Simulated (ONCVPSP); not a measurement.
PBE ONCV dataset for As (Z = 33), scalar-relativistic all-electron reference.

As, optimised norm-conserving Vanderbilt (ONCV), made with ONCVPSP 4.0.1 (PBE, scalar-relativistic). Core [Ar], reference 3d10 4s2 4p3. Waves: 4s: rc 1.70 bohr, ncon 5, nbas 9, qcut 4.9 1/bohr, 2 projectors, debl 3.8 Ha; 4p: rc 2.05 bohr, ncon 4, nbas 9, qcut 4.7 1/bohr, 1 projector; 3d: rc 1.25 bohr, ncon 3, nbas 8, qcut 13.4 1/bohr, 2 projectors, debl 2.1 Ha; f scattering state at 0.32 Ha: rc 2.05 bohr, ncon 5, nbas 7, qcut 4.9 1/bohr, 2 projectors, debl 3.8 Ha. Local part: polynomial inside 0.80 bohr (lpopt 5, dvloc0 3 Ha). Core correction: polynomial model core, fcfact 0.5.

All-electron outer shells of the reference configuration (PBE, scalar-relativistic, ld1.x):

| shell | level (eV) | outermost node (bohr) | outermost maximum (bohr) |
| --- | --- | --- | --- |
| 3s | -190.31 | 0.25 | 0.52 |
| 3p | -133.68 | 0.22 | 0.52 |
| 3d | -40.65 | – | 0.47 |
| 4s | -14.49 | 0.73 | 1.61 |
| 4p | -5.19 | 0.78 | 2.00 |

**Question.** Does this generation succeed?

**Answer.** No. ONCVPSP 4.0.1 stopped with "test_data: must have ncon+3 <= nbas <= ncon+5, l= 3": the input breaks a rule of the program on the basis size: nbas must lie between ncon + 3 and ncon + 5.

Timing: the ONCVPSP run behind this lasted 0.01 s of wall time on one thread (processor not recorded).
